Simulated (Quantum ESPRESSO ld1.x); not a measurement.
All-electron atom: neutral francium in [Rn] 7s1 (the NIST ground configuration).

Method: scalar-relativistic Kohn-Sham, PBEsol, spin-unpolarised, spherical densities, point nucleus; computed with ld1.x of Quantum ESPRESSO 7.5.

Energy parts (eV):
total: -659942.0
kinetic: 760392.6
electron-nucleus: -1658515.0
Hartree: 249656.0
exchange-correlation: -11475.6

Orbitals (lengths in bohr, moments of r in powers of bohr; r(90%) holds 90 % of the orbital's charge):
orbital	occ.	eigenvalue (eV)	r(90%)	<r>
1s	2	-101386.719	0.0272	0.01479
2s	2	-18547.641	0.0969	0.06219
2p	6	-15672.979	0.0935	0.05720
3s	2	-4574.972	0.236	0.1605
3p	6	-3765.243	0.245	0.1635
3d	10	-3003.573	0.230	0.1484
4s	2	-1106.483	0.501	0.3502
4p	6	-841.567	0.542	0.3752
4d	10	-555.181	0.581	0.3915
4f	14	-244.224	0.622	0.3972
5s	2	-221.790	1.06	0.7495
5p	6	-143.504	1.21	0.8475
5d	10	-57.615	1.52	1.034
6s	2	-28.533	2.53	1.761
6p	6	-12.244	3.31	2.258
7s	1	-2.170	8.16	5.486

The highest occupied level is 7s at -2.170 eV. The density falls to 0.001 e/bohr^3 at r = 4.89 bohr. Summed over all electrons, <r^2> = 100.5 bohr^2, which gives a Langevin (diamagnetic) susceptibility term of -79.6 x 10^-6 cm^3/mol.

Run time: the calculation behind this took 0.74 s of wall time on one thread of Intel Xeon at 2.6 GHz. The host was shared with other jobs.
